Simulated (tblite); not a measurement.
C₅H₆F₄Si.
Z-matrix (Å and degrees, GFN2-xTB geometry), rows numbered from 1:
```
C 
C   1  1.3264
Si  2  1.8634  1  124.45
C   3  1.8921  2  115.72  1  -147.61
C   4  1.5303  3   67.03  2   -98.73
F   5  1.3770  3  121.98  4  -105.44
C   5  1.4958  3  121.12  4   106.28
F   7  1.3448  5  114.45  3  -141.46
F   7  1.3500  5  110.05  3   -22.46
F   7  1.3403  5  113.26  3    96.33
H   1  1.0782  2  122.14  3   179.71
H   1  1.0774  2  122.00  3    -0.15
H   2  1.0846  1  118.83  3  -179.96
H   3  1.4479  2  123.34  1    13.35
H   4  1.0813  3  121.94  5  -106.21
H   4  1.0817  3  119.99  5   104.63
```

Method: GFN2-xTB as coded in tblite; computed harmonic values from a numerical Hessian at the method's own geometry, unscaled. The method is semi-empirical: single wavenumbers can be off by several per cent or more. Modes of hydrogen on silicon can be 10 to 20 % off. One conformer, not necessarily the lowest.

Harmonic wavenumbers (cm⁻¹): 40.1, 60.3, 73.2, 101.5, 137.7, 196.8, 229.0, 271.5, 321.8, 357.2, 402.9, 450.6, 473.9, 517.6, 524.2, 530.6, 610.0, 659.5, 680.5, 723.0, 794.4, 846.4, 916.6, 926.9, 1008.3, 1010.5, 1026.3, 1052.4, 1061.3, 1070.8, 1193.0, 1240.6, 1257.5, 1407.9, 1413.8, 1650.7, 2401.7, 3022.2, 3062.1, 3076.2, 3092.6, 3115.6.

A = 2259, B = 660.9, C = 633.0 MHz; mass 170.017 u (most abundant isotopes); point group C1, symmetry number 1.

Q: What is the zero-point energy?

A: Half the sum of the wavenumbers: 21505 cm⁻¹ = 257.26 kJ/mol.

Q: Give the ideal-gas entropy at 350 K and 1 bar in the rigid-rotor, harmonic-oscillator model (classical rotation).

A: Translation 176.24, rotation 128.40, vibration 171.49: S = 476.1 J/(mol K).

Q: And Cp and H(350 K) − H(0)?

A: Cp = 198.31 J/(mol K), of which vibrations give 165.05 (their classical limit is 42 R = 349.2); H(350 K) − H(0) = 42.22 kJ/mol without the zero-point energy, 30.58 from vibrations.

Q: Blend soft modes into free rotors: weight 1/[1 + (100 cm⁻¹/ν̃)⁴] for the oscillator and the rest for a rotor with moment μB/(μ + B), μ = h/(8π²ν), B = 10⁻⁴⁴ kg m². What vibrational entropy results?

A: 154.84 J/(mol K) in place of 171.49, which changes −T·S at 350 K by +5.83 kJ/mol.

Q: What must be added to the electronic energy to get the Gibbs energy at 350 K and 1 bar?

A: ZPE + [H(350 K) − H(0)] − T·S = 257.26 + 42.22 − 166.64 = 132.84 kJ/mol.

Q: How do the functions run with temperature in this model?

A: 
| T (K) | S (J/(mol K)) | Cp (J/(mol K)) | H − H(0) (kJ/mol) | G − H(0) (kJ/mol) | ln q(vib) |
| --- | --- | --- | --- | --- | --- |
| 150 | 348.7 | 110.6 | 10.91 | -41.40 | 3.95 |
| 250 | 416.4 | 157.6 | 24.35 | -79.75 | 7.07 |
| 298.15 | 446.0 | 178.3 | 32.45 | -100.51 | 8.55 |
| 400 | 503.7 | 215.4 | 52.57 | -148.93 | 11.61 |
| 600 | 601.3 | 264.6 | 101.01 | -259.75 | 17.27 |
| 900 | 717.2 | 305.9 | 187.23 | -458.29 | 24.83 |

q(vib) and H(0) count from the zero-point level.

Hindered rotation and anharmonicity are outside this model. Other conformers, if any are populated, would add a mixing term that is left out. The structure is chiral; the term R ln 2 for an equal mix with its mirror image is left out.

The GFN2-xTB harmonic vibrations run behind this (16 atoms in its input) took 1.1 s of wall time on one thread of Arm Neoverse N1. The host was shared with other jobs.
